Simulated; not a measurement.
Computed with an electronic-structure code on PBE0-D4/def2-TZVP structures; ΔE is electronic, products minus reactants. CBS: MP2 limit from def2 TZ/QZ plus the TZ coupled-cluster correction, frozen cores. This one scheme is used for every species. Functionals use def2-TZVPP. B3LYP here is the variant with VWN-RPA as its local correlation; programs differ in this. For Br outer-core shells are correlated without core-valence functions, which leaves a few kJ/mol of doubt a bond. Scalar relativity is left out up to krypton. One conformer a species, not always the lowest.

Reaction (redistribution): `CO[Si](C)(N)Br` + `[OH][Al]([OH])[O][SiH3]` → `C[Si](N)(O)Br` + `C[O][Al]([OH])[O][SiH3]`

| level | ΔE (kcal/mol) |
| --- | --- |
| r2SCAN-D4 | 0.9 |
| B3LYP-D4 | 1.3 |
| B2PLYP | 1.1 |
| PBE0 | 0.6 |
| B3LYP | 0.4 |
| MP2/def2-TZVPP | 2.2 |
| HF/CBS(def2) | 0.3 |
| MP2/CBS(def2) | 2.3 |

(1) What does CCSD(T)/CBS give? (An estimate is asked.)

Largest T1 diagnostic among the species: 0.012.

## Answers

(1) The program gave: +1.9 kcal/mol. The listed levels differ from it by -1.0, -0.6, -0.8, -1.3, -1.5, 0.3, -1.6, 0.4 kcal/mol.

In def2-TZVPP, CCSD(T) changes the Hartree–Fock value by +1.5 kcal/mol (the triples alone add +0.2 kcal/mol) and MP2 changes it by +1.9 kcal/mol. The D4 term adds +0.8 kcal/mol with B3LYP and +0.5 kcal/mol with PBE0; it sums over pairs of atoms, weighted by their polarisabilities, and B3LYP, whose exchange is more repulsive, gets the larger term.

CCSD(T)/CBS has its own doubt, a few kJ/mol and more with outer-core shells, so smaller differences from it don't rank the levels.

Wall-clock times of runs on species here (10 to 14 atoms): CCSD(T)/def2-TZVPP single point (4 runs), 3.1 to 16 s each; PBE0-D4/def2-TZVP vibrational analysis, 93 s. They ran on one NVIDIA H100 GPU, with 2 threads of AMD EPYC 7R13. The hosts and some GPUs were shared, so the times are rough. The program was a development build.
